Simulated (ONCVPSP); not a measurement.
**Pseudopotential generation for chlorine: ONCV, LDA (Perdew-Wang 92), scalar-relativistic.**

```
Element                 : Cl (Z = 17)
Generator               : ONCVPSP 4.0.1
Type                    : optimised norm-conserving Vanderbilt (ONCV)
Functional              : LDA (Perdew-Wang 92)
Relativity              : scalar-relativistic
Frozen core             : [Ne]
Valence charge          : 7
Reference configuration : 3s2 3p4.5 (charge +0.5)
Partial waves           : 3s: rc 1.25 bohr, ncon 4, nbas 8, qcut 5.9 1/bohr, 2 projectors, debl 3.1 Ha; 3p: rc 1.20 bohr, ncon 3, nbas 6, qcut 6.5 1/bohr, 2 projectors, debl 1 Ha; d scattering state at 0.22 Ha: rc 1.10 bohr, ncon 4, nbas 8, qcut 8.3 1/bohr, 2 projectors, debl 1.8 Ha
Local potential         : polynomial inside 0.90 bohr (lpopt 3, dvloc0 3 Ha)
Core correction         : Teter function fitted to the true core (icmod 2), fcfact 0.25
```

All-electron outer shells of the reference configuration (LDA (PZ), scalar-relativistic, ld1.x):

```json
{"shell": "2s", "level (eV)": "-257.82", "outermost node (bohr)": "0.12", "outermost maximum (bohr)": "0.36"}
{"shell": "2p", "level (eV)": "-197.74", "outermost node (bohr)": "–", "outermost maximum (bohr)": "0.30"}
{"shell": "3s", "level (eV)": "-26.17", "outermost node (bohr)": "0.56", "outermost maximum (bohr)": "1.27"}
{"shell": "3p", "level (eV)": "-13.91", "outermost node (bohr)": "0.53", "outermost maximum (bohr)": "1.41"}
```

Does the generator finish with these settings?

Yes, a potential is produced and its reference levels are reproduced.

Estimate the cutoffs (Ha) at which the residual kinetic energy of the hardest occupied pseudo-wave falls to 1 and 0.1 mHa per electron.

16 Ha and 30 Ha. The cutoffs count occupied waves only; projector 2 of the d channel, the hardest unoccupied one, needs 43 Ha at the loose tolerance.

What does a ghost test show?

No bound ghost flagged; GHOST(+) flagged for s at 215.6 eV.

Which valence shell sets the plane-wave cutoff?

3s: 16 Ha for 1 mHa per electron, against 12 Ha for 3p.

Tests: 3s2 3p5; 3s2 3p4; 3s2 3p3; 3s2 3p2. Which has the largest error in its energy relative to the reference configuration, and how large is it?

3s2 3p2, with +47 meV (all-electron minus pseudo) on +72.26 eV.

Time and hardware: the ONCVPSP run behind this took 2.6 s of wall time on one thread (processor not recorded).
